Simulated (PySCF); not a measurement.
## Computed structure and properties of Dy(CH3)3

System: Dy(CH3)3 (singlet in the valence; each metal's 4f electrons, 9 of them, lie in its core potential, out of spins and levels); start: displaced along the imaginary mode (C3). Method: PySCF 2.14.0, RKS PBE0, Dy lcecp-1-SVP with ECP55, C def2-SVP, H def2-SVP; non-relativistic Hamiltonian with scalar-relativistic core potentials where named; density fitting; no spin-orbit coupling.

Input of the relaxation:

```python
mol = gto.M(atom='''
Dy    -0.00000    -0.00000    -0.01891
C      2.39029    -0.01333     0.06898
H      2.82877     0.35327    -0.90054
H      2.81039     0.67107     0.85473
H      2.84635    -1.02263     0.25000
C     -1.18360     2.07672     0.06898
H     -1.72033     2.27316    -0.90054
H     -1.98636     2.09833     0.85473
H     -0.53755     2.97633     0.25000
C     -1.20669    -2.06338     0.06898
H     -1.10845    -2.62642    -0.90054
H     -0.82403    -2.76941     0.85473
H     -2.30880    -1.95370     0.25000''',
    basis={'Dy': 'lcecp-1-SVP', 'C': 'def2-SVP', 'H': 'def2-SVP'},
    ecp={'Dy': 'lcecp-1-SVP'},
    charge=0, spin=0)
mf = dft.RKS(mol, xc='PBE0')
mf.grids.atom_grid = (50, 194)  # f atoms: unpruned, at least (60, 302)
mf = mf.density_fit()  # fitting sets: Dy AutoAux, C def2-universal-JKFIT, H def2-universal-JKFIT
mf.conv_tol = 1e-08; mf.max_cycle = 55
mf.kernel(dm0)  # dm0: converged density of the start geometry
# quasi-Newton relaxation in Cartesian coordinates to a largest gradient under 0.00045 Eh/bohr, steps kept in the point group
```

Run from Python with OMP_NUM_THREADS=2; the lines above give its settings. Where DIIS fails, smearing, a level shift and second-order steps follow.
It took 3.2 min on 2 threads of Arm Neoverse V1, on a shared host, from the converged density of the start.

Course of the relaxation:

```
step  energy above end (eV)  largest force component within the symmetry (eV/Å)
   0                 0.1427                                               0.453
   1                 0.1087                                               0.073
   2                 0.1056                                               0.089
   3                 0.1015                                               0.103
   4                 0.0962                                               0.112
   5                 0.0899                                               0.114
   6                 0.0829                                               0.105
   7                 0.0760                                               0.086
  14                 0.0057                                               0.043
  15                 0.0013                                               0.052
  16                 0.0003                                               0.043
  17                 0.0001                                               0.031
  18                 0.0000                                               0.007
  19                 0.0000                                               0.011
```
(The steps between are left out.)

Relaxed geometry (C3):

```xyz
13

Dy    0.0000    0.0000   -0.8178
C     2.2136   -0.0001    0.0103
H     2.9912    0.2781   -0.7289
H     2.3147    0.7228    0.8431
H     2.5060   -0.9884    0.4149
C    -1.1067    1.9171    0.0103
H    -1.7364    2.4514   -0.7289
H    -1.7833    1.6432    0.8431
H    -0.3970    2.6644    0.4149
C    -1.1069   -1.9170    0.0103
H    -1.2548   -2.7295   -0.7289
H    -0.5314   -2.3660    0.8431
H    -2.1090   -1.6760    0.4149
```

```json
{"contact": "Dy1–C2 (CH3)", "Å": "2.363"}
{"contact": "Dy1–C6 (CH3)", "Å": "2.363"}
{"contact": "Dy1–C10 (CH3)", "Å": "2.363"}
```

On the finer grid (75, 302):

```
HOMO                                                          : -6.20 eV
LUMO                                                          : -1.65 eV
Dipole about the centre of mass                               : 4.25 D
Set of Mulliken populations of Dy1 outside the core potential : s 2.46, p 6.21, d 1.22, f 0.03
D3(BJ) dispersion energy (not in the energies)                : -0.203 eV
```

```tsv
atom	Mulliken (e)	Löwdin (e)	spin (e)
Dy1	1.08	0.73	0.00
C2	-0.55	-0.39	0.00
H3	0.05	0.04	0.00
H4	0.07	0.05	0.00
H5	0.07	0.05	0.00
C6	-0.55	-0.39	0.00
H7	0.05	0.04	0.00
H8	0.07	0.05	0.00
H9	0.07	0.05	0.00
C10	-0.55	-0.39	0.00
H11	0.05	0.04	0.00
H12	0.07	0.05	0.00
H13	0.07	0.05	0.00
```

The 4f levels lie in the core potential and are missing. Their spin isn't counted.

No frequency check is given for this geometry.

Taking off one CH3 (charge -1, singlet; the rest: singlet) in vacuum, both parts rigid, costs 9.49 eV; the small basis without counterpoise inflates it. Most of it is the attraction of opposite charges; other ways to part are cheaper, and one spin state was tried for the rest.

Rigid scan of CH3 along the line from its metal:

distance to C2 (Å), energy (eV) and a bar:
```
     2.06      0.592 #######
     2.16      0.231 ###
     2.26      0.051 #
     2.36      0.000 
     2.46      0.040 
     2.56      0.143 ##
     2.76      0.462 #####
     3.06      1.054 ############
     3.46      1.835 #####################
     3.96      2.649 ##############################
```

One start shape was tried, so this needn't be the lowest isomer.

An lcecp potential fixes the number of 4f electrons, so in runs with it no electron can move into or out of that shell.
